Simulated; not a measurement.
Start from `BOC(C)C` and change one atom or group to get `CC(C)BN`.

PBE0-D4/def2-TZVP geometries, multiplicity 1. Each molecule was computed in one conformer, which needn't be the lowest.

| property | `BOC(C)C` |
| --- | --- |
| HOMO–LUMO gap (PBE0/def2-TZVPP) / eV | 8.19 |
| HOMO energy (B3LYP/def2-TZVPP) / eV | -8.28 |
| HOMO energy (PBE/def2-TZVPP) / eV | -7.00 |
| HOMO–LUMO gap (PBE/def2-TZVPP) / eV | 5.73 |
| size of the dipole moment (B3LYP/def2-TZVPP) / D | 1.83 |
| HOMO energy (PBE0/def2-TZVPP) / eV | -8.47 |

Give the same properties after the change, and the shifts. (Estimate.)

The calculation gave: 
```tsv
property	`CC(C)BN`	shift
HOMO–LUMO gap (PBE0/def2-TZVPP) / eV	8.61	0.42
HOMO energy (B3LYP/def2-TZVPP) / eV	-7.76	0.52
HOMO energy (PBE/def2-TZVPP) / eV	-6.59	0.41
HOMO–LUMO gap (PBE/def2-TZVPP) / eV	6.27	0.54
size of the dipole moment (B3LYP/def2-TZVPP) / D	1.74	-0.09
HOMO energy (PBE0/def2-TZVPP) / eV	-7.94	0.53
```

With PBE0 the HOMO rises by 0.53 eV and the LUMO rises by 0.95 eV, so the gap widens by about 0.42 eV. PBE moves the HOMO by 0.41 eV and ωB97M-V by 0.61 eV. The zero-point energy changes by 36.4 kJ/mol with +3 modes. Dipoles are sizes alone; their direction can turn.

B3LYP here is the variant with VWN-RPA as its local correlation; programs differ in this.

Positive LUMOs are unbound, so they and the gaps depend on the basis.

Wall times of runs on species here (14 to 15 atoms): PBE0-D4/def2-TZVPP single point (2 runs), 2.9 to 3.3 s each; B97M-V/def2-TZVPP single point (2 runs), 8.5 to 10 s each; PBE0-D4/def2-TZVP relaxation (2 runs), 18 to 30 s each; PBE0-D4/def2-TZVP vibrational analysis (2 runs), 2.8 to 3.7 min each. They ran on 4 threads of Arm Neoverse V1 (where recorded). Some hosts were shared with other jobs. The program was a development build.
